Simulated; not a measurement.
Q: All-electron calculation, scalar-relativistic Kohn-Sham, exchange-only LDA, spin-polarised, spherical densities, finite nucleus; open shells are filled with parallel spins first (spin-orbit coupling, left out, can overturn this in heavy ions); Fermi nuclear charge, rms radius of each element as measured or else 0.836 A^(1/3) + 0.57 fm. Program: a radial shooting solver on a logarithmic mesh with Libxc functionals. Response by self-consistent Sternheimer equations with the Hartree and adiabatic exchange-only LDA kernel, the relativistic mass of each level held fixed and spin-orbit coupling left out. For heavy and open-shell atoms this level of theory can miss by tens of per cent. Estimate the static dipole polarisabilities of Ra2+ ([Rn]) and Ra+ ([Rn] 7s1) and the C6 coefficients of the three pairs.

A: alpha = 14.11 and 104.6 bohr^3; C6 = 127.3 (Ra2+-Ra2+), 315.3 (Ra2+-Ra+), 1191 (Ra+-Ra+) hartree bohr^6.

Of two timed runs behind this, the shorter took 1.8 s of wall time and the longer 1.9 s, on one thread (processor not recorded).
